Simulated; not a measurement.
Pulling on the O5–H6 bond in H5InO (SMILES O.[InH3]) (multiplicity 1 held, fragments rigid). Energies count from the point at 0.965 Å.
Geometry at that point (charge 0, multiplicity 1):
```xyz
7

In    -0.3610     0.1731    -0.0544
H     -0.8208     0.5118     1.5789
H      0.3686     1.4174    -1.0291
H     -0.9457    -1.2646    -0.8430
O      1.8359    -0.8736     0.3755
H      2.5385    -0.3857    -0.0707
H      1.8590    -1.7723     0.0255
```

Restricted levels (R-, RO-) in cc, def2 and unpolarised 6-31G sets keep to the state of the molecule at rest. Unrestricted levels (U-) break spin symmetry where that is lower. Levels need not reach the same state.

Frozen-core correlation. Filled d and f shells under p-block atoms count as core.

Codes used: unnamed code (Gaussian orbitals). Values without a source in brackets are computed. In def2 rows elements past Kr take small-core potentials, without spin–orbit coupling.

Problem. One of these levels gives 6.724 eV for the energy at R = 3.087 Å. Which?
A) R-wB97X-V/def2-TZVPP
B) R-r2SCAN/def2-TZVPP
C) U-MP2/def2-TZVPP
D) R-HF/def2-TZVPP

Solution. B, R-r2SCAN/def2-TZVPP. The others give 9.536 (R-HF/def2-TZVPP), 8.154 (R-wB97X-V/def2-TZVPP), 5.661 (U-MP2/def2-TZVPP)

Doubts at one or more of the structures used: a restricted determinant that unrestricted orbitals would lower (R-HF/def2-TZVPP, R-r2SCAN/def2-TZVPP, R-wB97X-V/def2-TZVPP); a spin-contaminated determinant (U-MP2/def2-TZVPP).

The program is a first-principles code.
